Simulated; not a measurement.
Valence configurations of the protactinium ion Pa3+ (all share [Rn]). Calculated with a radial shooting solver on a logarithmic mesh with Libxc functionals: scalar-relativistic Kohn-Sham, PBEsol, spin-unpolarised, spherical densities, finite nucleus; Fermi nuclear charge, rms radius 5.6995 fm. Energies are relative to 5f2; eigenvalues in eV.

| valence | E (eV) | e(5f) | e(6d) | e(7p) | e(7s) |
|---|---|---|---|---|---|
| 5f2 | 0.000 | -24.311 | - | - | - |
| 5f1 7p1 | 10.711 | -30.683 | - | -17.909 | - |
| 5f1 7s1 | 4.660 | -29.491 | - | - | -23.233 |
| 7s2 | 12.810 | - | - | - | -25.082 |
| 7p2 | 25.936 | - | - | -19.771 | - |
| 5f1 6d1 | 3.438 | -27.682 | -23.302 | - | - |
| 5f1.5 7s0.5 | 1.925 | -26.841 | - | - | -22.255 |
| 6d1 7p1 | 17.118 | - | -26.902 | -18.430 | - |
| 6d0.5 7s1.5 | 11.743 | - | -26.655 | - | -24.594 |
| 5f1 7s0.5 7p0.5 | 7.696 | -30.089 | - | -17.532 | -23.586 |

NIST lists [Rn] 5f2 as the ground configuration; this level of theory agrees among the configurations tried. The energies are those of spherical spin-averaged densities, not of single terms.

Timing: 10 timed runs behind this took 0.14 to 0.17 s of wall time each (median 0.15 s), on one thread (processor not recorded).
